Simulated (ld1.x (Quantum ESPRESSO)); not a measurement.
**Pseudopotential generation for Mn (Z = 25): PAW, LDA (PZ), scalar-relativistic.**

The input file (ld1.x (Quantum ESPRESSO) 7.5):

```
&input
   title='Mn', zed=25., rel=1, dft='PZ', iswitch=3,
   config='[Ar] 3d5 4s1.5 4p0',
   nld=3, rlderiv=2.45, eminld=-9.0, emaxld=5.0, deld=0.04
 /
 &inputp
   pseudotype=3, lpaw=.true., tm=.true., lloc=-1, rcloc=2.05,
   nlcc=.true., new_core_ps=.true., rcore=0.75,
   which_augfun='BESSEL', rmatch_augfun=1.20,
   file_pseudopw='Mn.UPF', file_wfcaegen='ae.wfc', file_wfcncgen='nc.wfc', file_beta='beta', file_chi='chi', file_wfcusgen='us.wfc'
 /
6
3S  1  0   2.00   0.00  1.55  1.65  0.0
4S  2  0   1.50   0.00  1.55  1.65  0.0
3P  2  1   6.00   0.00  1.30  1.55  0.0
4P  3  1   0.00   0.00  1.30  1.55  0.0
3D  3  2   5.00   0.00  1.70  2.25  0.0
3D  3  2   0.00  -0.35  1.70  2.25  0.0
 &test
   configts(1)='3s2 3p6 3d5 4s1.5 4p0'
 /
```

Command:

```bash
ld1.x < Mn.in > Mn.out
```

The program printed (shortened: banner, matrices, multipoles, cross overlaps and the repeated all-electron block are left out):

```
Program LD1 v.7.5
     --------------------------- All-electron run ----------------------------

     Mn
     scalar relativistic calculation

     atomic number is 25.00
     dft =PZ   lsd =0 sic =0 latt =0  beta=0.20 tr2=1.0E-14
     Exchange-correlation= PZ
                           (   1   1   0   0   0   0   0)
     mesh =1187 r(mesh) = 100.09544 a.u. xmin = -7.00 dx = 0.01250
     1 Ry =  13.60569312 eV, c = 137.03599908

     n l     nl                  e(Ry)          e(Ha)          e(eV)
     1 0     1S 1( 2.00)      -471.7595      -235.8797     -6418.6148
     2 0     2S 1( 2.00)       -54.8389       -27.4194      -746.1206
     2 1     2P 1( 6.00)       -46.5755       -23.2877      -633.6918
     3 0     3S 1( 2.00)        -6.5683        -3.2842       -89.3669
     3 1     3P 1( 6.00)        -4.2963        -2.1482       -58.4542
     3 2     3D 1( 5.00)        -0.8035        -0.4018       -10.9326
     4 0     4S 1( 1.50)        -0.6333        -0.3167        -8.6168
     4 1     4P 1( 0.00)        -0.3156        -0.1578        -4.2943

     final scf error:  8.9E-15 reached in  33 iterations

     Etot =   -2312.021247 Ry,   -1156.010623 Ha,  -31456.651576 eV

     Ekin =    2336.423428 Ry,    1168.211714 Ha,   31788.660171 eV
     Encl =   -5516.805118 Ry,   -2758.402559 Ha,  -75059.957461 eV
     Eh   =     967.616784 Ry,     483.808392 Ha,   13165.097030 eV
     Exc  =     -99.256341 Ry,     -49.628170 Ha,   -1350.451316 eV

     normalization and overlap integrals

     s(1S/1S) =  1.000000  <r> =   0.0610  <r2> =    0.0050  r(max) =   0.0400
     s(2S/2S) =  1.000000  <r> =   0.2801  <r2> =    0.0927  r(max) =   0.2331
     s(2P/2P) =  1.000000  <r> =   0.2474  <r2> =    0.0753  r(max) =   0.1885
     s(3S/3S) =  1.000000  <r> =   0.8534  <r2> =    0.8416  r(max) =   0.7361
     s(3P/3P) =  1.000000  <r> =   0.9055  <r2> =    0.9687  r(max) =   0.7547
     s(3D/3D) =  1.000000  <r> =   1.2055  <r2> =    1.9426  r(max) =   0.7547
     s(4S/4S) =  1.000000  <r> =   2.9110  <r2> =    9.7432  r(max) =   2.4136
     s(4P/4P) =  1.000000  <r> =   3.8089  <r2> =   16.8745  r(max) =   3.0991

     ------------------------ End of All-electron run ------------------------

     --------------------- Generating PAW atomic setup --------------------

      Generating local potential from pseudized AE potential:
      Matching radius rcloc =   2.0500

      Local pseudo, rcloc= 2.026 Estimated cut-off energy=     5.83 Ry

      Computing core charge for nlcc:

       r > 0.75 : true rho core
      Core charge pseudized with two Bessel functions
      Integrated core pseudo-charge :   0.94
      Wfc-us  3S rcutus= 1.659  Estimated cut-off energy=    20.40 Ry
      Wfc-us  4S rcutus= 1.659  Estimated cut-off energy=    42.25 Ry
      Wfc-us  3P rcutus= 1.539  Estimated cut-off energy=    35.72 Ry
      Wfc-us  4P rcutus= 1.539  Estimated cut-off energy=    67.32 Ry
      Wfc-us  3D rcutus= 2.239  Estimated cut-off energy=    23.57 Ry
      Wfc-us  3D rcutus= 2.239  Estimated cut-off energy=    38.91 Ry

     Required augmentation: BESSEL   radius:    1.200000
     Suggested rho cutoff for augmentation:  67.41 Ry

     Estimated PAW energy = -281.194893 Ryd

     ------------------- End of pseudopotential generation -------------------

     Computing logarithmic derivative in   2.45934
     Computing logarithmic derivative in   2.45934
     Computing the partial wave expansion
     R is outside the sphere for l=    0 j= 0.00
     R is outside the sphere for l=    0 j= 0.00
     R is outside the sphere for l=    1 j= 0.00
     R is outside the sphere for l=    1 j= 0.00
     R is outside the sphere for l=    2 j= 0.00
     R is outside the sphere for l=    2 j= 0.00

     ---------------------- Testing the pseudopotential ----------------------

     Mn
     scalar relativistic calculation

     atomic number is 25.00   valence charge is 15.00
     dft = SLA  PZ   NOGX NOGC   lsd =0 sic =0 latt =0  beta=0.20 tr2=1.0E-14
     mesh =1187 r(mesh) = 100.09544 xmin = -7.00 dx = 0.01250

     n l     nl             e AE (Ry)        e PS (Ry)    De AE-PS (Ry)
     1 0     3S   1( 2.00)       -6.56835       -6.56831       -0.00004
     2 1     3P   1( 6.00)       -4.29630       -4.29627       -0.00003
     3 2     3D   1( 5.00)       -0.80353       -0.80351       -0.00003
     2 0     4S   1( 1.50)       -0.63332       -0.63332       -0.00000
     3 1     4P   1( 0.00)       -0.31563       -0.31562       -0.00000

     eps = 2.7E-15  iter =  6

     Etot =   -2312.021247 Ry,   -1156.010623 Ha,  -31456.651576 eV
     Etotps =  -281.194892 Ry,    -140.597446 Ha,   -3825.851410 eV

     Ekin =     238.459433 Ry,     119.229716 Ha,    3244.405867 eV
     Encl =    -591.289061 Ry,    -295.644530 Ha,   -8044.897508 eV
     Ehrt =     170.891162 Ry,      85.445581 Ha,    2325.092706 eV
     Ecxc =     -99.256426 Ry,     -49.628213 Ha,   -1350.452474 eV
     (Ecc =      -1.575611 Ry,      -0.787806 Ha,     -21.437283 eV)

     ---------------------- End of pseudopotential test ----------------------
```

Generation and configuration tests took about 3.9 s on one core of a shared server CPU.
